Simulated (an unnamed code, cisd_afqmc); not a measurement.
Species: CH3BO, charge 0, singlet. CH3BO (SMILES B.[C-]#[O+]).
B3LYP-D3(BJ)/def2-TZVP minimum from the unnamed code:
```xyz
6

B     -1.2707    -0.1095    -0.3964
H     -1.8577    -0.5366     0.5673
H     -1.5942     1.0112    -0.7049
H     -1.2378    -0.8787    -1.3254
O      1.2490     0.1076     0.3896
C      0.1752     0.0151     0.0546
```
Charge 0, spin multiplicity 1.

Total energies in cc-pVDZ, 16 correlated electrons, 3 frozen orbitals. UHF or UKS for unpaired electrons; spin-orbit terms are left out. Cores are frozen in correlated methods. No relativity. The Monte Carlo rows (phaseless AFQMC, CISD trial, step 0.005/hartree) carry one-sigma bars that omit the constraint's bias. Outlying blocks are dropped, and bars are widened where a walk drifts. Over all cases where full CI ran beside it in this data, AFQMC minus full CI had a median of +0.1 mEh and passed +0.4 mEh in a tenth of the cases.

```json
[
 {"method": "HF", "program": "unnamed code", "energy (Eh)": "-139.15135", "minus CCSDT(Q) (mEh)": "448.09"},
 {"method": "MP2", "program": "unnamed code", "energy (Eh)": "-139.55827", "minus CCSDT(Q) (mEh)": "41.17"},
 {"method": "CCSD", "program": "unnamed code", "energy (Eh)": "-139.58175", "minus CCSDT(Q) (mEh)": "17.70"},
 {"method": "CCSD(T)", "program": "unnamed code", "energy (Eh)": "-139.59723", "minus CCSDT(Q) (mEh)": "2.21"},
 {"method": "CCSDT(Q)", "program": "unnamed code", "energy (Eh)": "-139.59944", "minus CCSDT(Q) (mEh)": "0.00"},
 {"method": "AFQMC/CISD", "program": "cisd_afqmc", "energy (Eh)": "-139.5987 ± 0.0004", "minus CCSDT(Q) (mEh)": "0.7 ± 0.4"}
]
```

Rough core times of the unnamed code's runs on a shared machine: CCSD(T) under 20 s, CCSDT(Q) 50 s.
